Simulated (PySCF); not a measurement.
Isomers of C6H11FSSi.

All values: PBE0/pcSseg-1 (PySCF) at GFN2-xTB geometries, gas phase, one conformer each.

Question: Rank by HOMO–LUMO gap, highest first.
A. `[F:1][CH2:2][C@@H:3]1[CH2:4][C@@:5]12[CH2:6][C@@H:7]2[S:8][SiH3:9]` with F1–C2–C3–C4 151°, C6–C7–S8–Si9 -159°
B. `[CH2:1]=[CH:2][C@@:3]([CH3:4])([SiH3:5])[C:6](=[S:7])[CH2:8][F:9]` with C1–C2–C3–C4 -2°, C2–C3–C6–S7 149°, C3–C6–C8–F9 -41°
C. `[CH3:1][S:2][CH2:3][SiH2:4][C:5]1=[CH:6][CH2:7][C@H:8]1[F:9]` with C1–S2–C3–Si4 -65°, S2–C3–Si4–C5 -167°, C3–Si4–C5–C6 9°
D. `[CH3:1][S:2][SiH2:3][C:4]1=[CH:5][CH2:6][CH2:7][C@H:8]1[F:9]` with C1–S2–Si3–C4 -178°, S2–Si3–C4–C5 7°, C4–C5–C6–C7 -11°, C5–C6–C7–C8 16°, C6–C7–C8–F9 -137°, Si3–C4–C8–C7 -167°
E. `[CH:1]#[C:2][CH2:3][C@@:4]([F:5])([SiH2:6][CH3:7])[S:8][CH3:9]` with C2–C3–C4–F5 179°, C3–C4–Si6–C7 -171°, C3–C4–S8–C9 59°
F. `[CH3:1][S:2]/[C:3](=[CH:4]/[CH:5]1[CH2:6][CH2:7]1)[SiH2:8][F:9]` with C1–S2–C3–C4 -4°, C3–C4–C5–C6 143°, S2–C3–Si8–F9 -126°

Answer: E (7.24 eV), A (7.02 eV), D (6.28 eV), C (5.53 eV), F (5.38 eV), B (4.19 eV).

Question: Rank by the lowest Hirshfeld charge on any atom, lowest value first.
A. `[CH3:1][S:2][C@@H:3]1[C@H:4]2[CH2:5][C@H:6]([CH2:7]2)[Si@@H:8]1[F:9]` with C1–S2–C3–C4 -74°
B. `[CH3:1][S:2][SiH2:3][C:4]1=[CH:5][CH2:6][CH2:7][C@H:8]1[F:9]` with C1–S2–Si3–C4 -178°, S2–Si3–C4–C5 7°, C4–C5–C6–C7 -11°, C5–C6–C7–C8 16°, C6–C7–C8–F9 -137°, Si3–C4–C8–C7 -167°
C. `[CH3:1][S:2][CH2:3][SiH2:4][C:5]1=[CH:6][CH2:7][C@H:8]1[F:9]` with C1–S2–C3–Si4 -65°, S2–C3–Si4–C5 -167°, C3–Si4–C5–C6 9°
D. `[CH:1]#[C:2][CH2:3][C@@:4]([F:5])([SiH2:6][CH3:7])[S:8][CH3:9]` with C2–C3–C4–F5 179°, C3–C4–Si6–C7 -171°, C3–C4–S8–C9 59°

Answer: D (-0.212 e), A (-0.197 e), C (-0.167 e), B (-0.121 e).

Question: Rank by the lowest IAO charge on any atom, highest value first.
A. `[CH2:1]=[C:2]([CH3:3])/[CH:4]=[C:5](\[SiH2:6][F:7])[S:8][CH3:9]` with C1–C2–C4–C5 180°, C4–C5–Si6–F7 60°, C4–C5–S8–C9 -4°
B. `[CH2:1]=[CH:2][C@@:3]([CH3:4])([SiH3:5])[C:6](=[S:7])[CH2:8][F:9]` with C1–C2–C3–C4 -2°, C2–C3–C6–S7 149°, C3–C6–C8–F9 -41°
C. `[CH3:1][S:2][C@@H:3]1[C@H:4]2[CH2:5][C@H:6]([CH2:7]2)[Si@@H:8]1[F:9]` with C1–S2–C3–C4 -74°
D. `[CH3:1][S:2][SiH2:3][C:4]1=[CH:5][CH2:6][CH2:7][C@H:8]1[F:9]` with C1–S2–Si3–C4 -178°, S2–Si3–C4–C5 7°, C4–C5–C6–C7 -11°, C5–C6–C7–C8 16°, C6–C7–C8–F9 -137°, Si3–C4–C8–C7 -167°
E. `[CH:1]#[C:2][CH2:3][C@@:4]([F:5])([SiH2:6][CH3:7])[S:8][CH3:9]` with C2–C3–C4–F5 179°, C3–C4–Si6–C7 -171°, C3–C4–S8–C9 59°
F. `[CH3:1][S:2][CH2:3][SiH2:4][C:5]1=[CH:6][CH2:7][C@H:8]1[F:9]` with C1–S2–C3–Si4 -65°, S2–C3–Si4–C5 -167°, C3–Si4–C5–C6 9°

Answer: B (-0.416 e), D (-0.498 e), C (-0.522 e), A (-0.538 e), F (-0.627 e), E (-0.712 e).

All values together:

| SMILES | μ (D) | HOMO (eV) | LUMO (eV) | lowest IAO charge (e) | highest IAO charge (e) | lowest Hirshfeld charge (e) | highest Hirshfeld charge (e) |
| --- | --- | --- | --- | --- | --- | --- | --- |
| CS/C(=C/C1CC1)[SiH2]F | 2.61 | -6.00 | -0.62 | -0.541 (F) | +1.080 (Si) | -0.206 (F) | +0.412 (Si) |
| CSC[SiH2]C1=CC[C@H]1F | 2.70 | -6.18 | -0.65 | -0.627 (C) | +0.746 (Si) | -0.167 (C) | +0.326 (Si) |
| C=C[C@@]1(F)CS[SiH2][C@@H]1C | 2.82 | -6.74 | -0.21 | -0.417 (C) | +0.689 (Si) | -0.126 (C) | +0.309 (Si) |
| C=C[C@@](C)([SiH3])C(=S)CF | 1.64 | -6.47 | -2.28 | -0.416 (C) | +0.625 (Si) | -0.126 (C) | +0.322 (Si) |
| CS[SiH2]C1=CCC[C@H]1F | 1.09 | -6.72 | -0.44 | -0.498 (C) | +0.696 (Si) | -0.121 (F) | +0.299 (Si) |
| CS[C@@H]1[C@H]2C[C@H](C2)[Si@@H]1F | 3.23 | -6.33 | 0.57 | -0.522 (F) | +1.186 (Si) | -0.197 (F) | +0.434 (Si) |
| C#CC[C@@](F)([SiH2]C)SC | 0.64 | -6.66 | 0.58 | -0.712 (C) | +0.756 (Si) | -0.212 (C) | +0.327 (Si) |
| FC[C@@H]1C[C@@]12C[C@@H]2S[SiH3] | 1.74 | -6.80 | 0.22 | -0.335 (F) | +0.543 (Si) | -0.130 (F) | +0.294 (Si) |
| C=C(C)/C=C(\[SiH2]F)SC | 2.32 | -6.03 | -1.31 | -0.538 (F) | +1.075 (Si) | -0.195 (F) | +0.410 (Si) |
| CCS[SiH2]C1=CC[C@@H]1F | 1.30 | -6.79 | -0.66 | -0.418 (C) | +0.680 (Si) | -0.124 (F) | +0.303 (Si) |

Conformers: `[CH3:1][S:2]/[C:3](=[CH:4]/[CH:5]1[CH2:6][CH2:7]1)[SiH2:8][F:9]` with C1–S2–C3–C4 -4°, C3–C4–C5–C6 143°, S2–C3–Si8–F9 -126°; `[CH3:1][S:2][CH2:3][SiH2:4][C:5]1=[CH:6][CH2:7][C@H:8]1[F:9]` with C1–S2–C3–Si4 -65°, S2–C3–Si4–C5 -167°, C3–Si4–C5–C6 9°; `[CH2:1]=[CH:2][C@@:3]1([F:4])[CH2:5][S:6][SiH2:7][C@@H:8]1[CH3:9]` with C1–C2–C3–F4 0°, C2–C3–C5–S6 169°, C3–C5–S6–Si7 -15°, C5–S6–Si7–C8 -11°, S6–Si7–C8–C9 158°; `[CH2:1]=[CH:2][C@@:3]([CH3:4])([SiH3:5])[C:6](=[S:7])[CH2:8][F:9]` with C1–C2–C3–C4 -2°, C2–C3–C6–S7 149°, C3–C6–C8–F9 -41°; `[CH3:1][S:2][SiH2:3][C:4]1=[CH:5][CH2:6][CH2:7][C@H:8]1[F:9]` with C1–S2–Si3–C4 -178°, S2–Si3–C4–C5 7°, C4–C5–C6–C7 -11°, C5–C6–C7–C8 16°, C6–C7–C8–F9 -137°, Si3–C4–C8–C7 -167°; `[CH3:1][S:2][C@@H:3]1[C@H:4]2[CH2:5][C@H:6]([CH2:7]2)[Si@@H:8]1[F:9]` with C1–S2–C3–C4 -74°; `[CH:1]#[C:2][CH2:3][C@@:4]([F:5])([SiH2:6][CH3:7])[S:8][CH3:9]` with C2–C3–C4–F5 179°, C3–C4–Si6–C7 -171°, C3–C4–S8–C9 59°; `[F:1][CH2:2][C@@H:3]1[CH2:4][C@@:5]12[CH2:6][C@@H:7]2[S:8][SiH3:9]` with F1–C2–C3–C4 151°, C6–C7–S8–Si9 -159°; `[CH2:1]=[C:2]([CH3:3])/[CH:4]=[C:5](\[SiH2:6][F:7])[S:8][CH3:9]` with C1–C2–C4–C5 180°, C4–C5–Si6–F7 60°, C4–C5–S8–C9 -4°; `[CH3:1][CH2:2][S:3][SiH2:4][C:5]1=[CH:6][CH2:7][C@@H:8]1[F:9]` with C1–C2–S3–Si4 -75°, C2–S3–Si4–C5 -169°, S3–Si4–C5–C6 -9°.

Run times: 10 timed runs behind this (PBE0/pcSseg-1 NMR shielding; inputs of 20 atoms) needed 45 to 99 s of wall time each (median 84 s), on one thread of various Arm Neoverse and Intel Xeon processors. The hosts were shared with other jobs, which can slow a run.
